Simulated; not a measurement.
System: CsCl, charge 0, singlet. CsCl (SMILES [Cl][Cs]).
B3LYP-D3(BJ)/def2-TZVP minimum from the program:
```
Cs
Cl 1 2.9596
```

Wanted: atomisation energy (electronic, to ground-state atoms), in kcal/mol. Open shells are spin-unrestricted; no spin-orbit coupling. Correlated methods leave the cores frozen (noble-gas shells, and filled d and f shells in the p block). Past Kr the def2 sets carry scalar-relativistic core potentials. CBS(X,Y): correlation extrapolated as X^-3, Hartree-Fock from the larger set. A bracket is a step between two methods taken in the basis named. For partners of very few electrons the exact lower level stands in for a higher one.

CCSD(T)/CBS(def2-TZVPP,def2-QZVPP) + [CCSDT(Q) - CCSD(T)]/def2-QZVPP + [CCSDTQ - CCSDT(Q)]/def2-SVP gives 106.9 kcal/mol. Here the frozen core includes Cs 5s and 5p, so the coupled-cluster values lack core-valence correlation, which can matter on the scale of the differences below; they are differences between levels, not errors.

What does PBE/def2-TZVPD give here, and how do the other levels compare?

PBE gives 101.7 kcal/mol, 5.2 kcal/mol below it. Differences of the others: B3LYP/def2-TZVPD -7.9; PBE0/def2-TZVPD -5.6; wB97M-V/def2-TZVPD -1.4; CCSD(T)/CBS(def2-TZVPP,def2-QZVPP) 0.0 kcal/mol.
